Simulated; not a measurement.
`F[SiH2][SiH]1C[SiH2]1` + `BC` → `CB[SiH]1C[SiH2]1` + `F[SiH3]`  (formal exchange of groups at the Si–Si bond)

Program: an electronic-structure code. Geometries: PBE0-D4/def2-TZVP. ΔE: electronic, gas phase. CCSD(T)/CBS is the MP2 limit (def2-TZVPP, def2-QZVPP) plus CCSD(T) − MP2 in def2-TZVPP, frozen cores. This one scheme is used for every species. Functionals use def2-TZVPP. Each species was taken in one conformer, which may not be the lowest.

| level | ΔE (kJ/mol) |
| --- | --- |
| r2SCAN | -32.9 |
| SCS-MP2/def2-TZVPP | -31.4 |

(1) What does CCSD(T)/CBS give? (Best estimate.)

Largest T1 diagnostic among the species: 0.013.

## Answers

(1) The calculation gave: -30.7 kJ/mol. The listed levels differ from it by -2.2, -0.7 kJ/mol.

The D4 term adds −5.0 kJ/mol with B3LYP and −2.5 kJ/mol with PBE0; it sums over pairs of atoms, weighted by their polarisabilities, and B3LYP, whose exchange is more repulsive, gets the larger term. In def2-TZVPP, CCSD(T) changes the Hartree–Fock value by −59.5 kJ/mol (the triples alone add −10.4 kJ/mol) and MP2 changes it by −69.6 kJ/mol.

B3LYP here is the variant with VWN-RPA as its local correlation; programs differ in this.

CCSD(T)/CBS has its own doubt, a few kJ/mol and more with outer-core shells, so smaller differences from it don't rank the levels.

Wall-clock times of runs on species here (5 to 14 atoms): PBE0-D4/def2-TZVPP single point (4 runs), 0.55 to 4.3 s each; CCSD(T)/def2-TZVPP single point (4 runs), 1.4 s to 14 min each. They ran on 2 to 4 threads of AMD EPYC 7B13 or Arm Neoverse V1 (where recorded). Some hosts were shared, so the times are rough. The program was a development build.
